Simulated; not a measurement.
Pulling on the Si1–H2 bond in H2OSi (SMILES O[SiH]) (multiplicity 1 held, fragments rigid). Energies count from the point at 1.545 Å.
Geometry at that point (charge 0, multiplicity 1):
```json
[
 {"atom": "Si", "x (Å)": "-0.3778", "y (Å)": "-0.3348", "z (Å)": "0.3944"},
 {"atom": "H", "x (Å)": "-1.5370", "y (Å)": "-0.1684", "z (Å)": "-0.6141"},
 {"atom": "O", "x (Å)": "0.7828", "y (Å)": "0.4964", "z (Å)": "-0.4505"},
 {"atom": "H", "x (Å)": "0.5644", "y (Å)": "0.8847", "z (Å)": "-1.3039"}
]
```

R- and RO- levels are restricted; in cc, def2 and unpolarised 6-31G sets they are followed outwards from rest. Unrestricted levels (U-) break spin symmetry where that is lower. Levels need not reach the same state.

Correlated levels freeze the cores.

The values were computed with an electronic-structure code (Gaussian basis) for Hartree–Fock, density functionals and correlated methods. Each number belongs to the level named beside it.

### Question
One of these levels gives 350.1 kJ/mol for the energy at R = 4.946 Å. Which one is it?
A) R-CCSD/cc-pV(D+d)Z
B) R-HF/cc-pV(D+d)Z
C) U-SCS-MP2/cc-pV(D+d)Z

### Answer
A, R-CCSD/cc-pV(D+d)Z. The others give 599.1 (R-HF/cc-pV(D+d)Z), 301.1 (U-SCS-MP2/cc-pV(D+d)Z). With the bond pulled this far, R-CCSD on its closed-shell reference ends too high, and R-HF far more so: this is a failure of the restricted methods, and their values are not the bond's true energy.

Doubts at one or more of the structures used: a restricted determinant that unrestricted orbitals would lower (R-HF/cc-pV(D+d)Z, R-CCSD/cc-pV(D+d)Z); a spin-contaminated determinant (U-SCS-MP2/cc-pV(D+d)Z); other coupled-cluster roots lie near (R-CCSD/cc-pV(D+d)Z); T1 above 0.05 (R-CCSD/cc-pV(D+d)Z).

The program is an electronic-structure code.
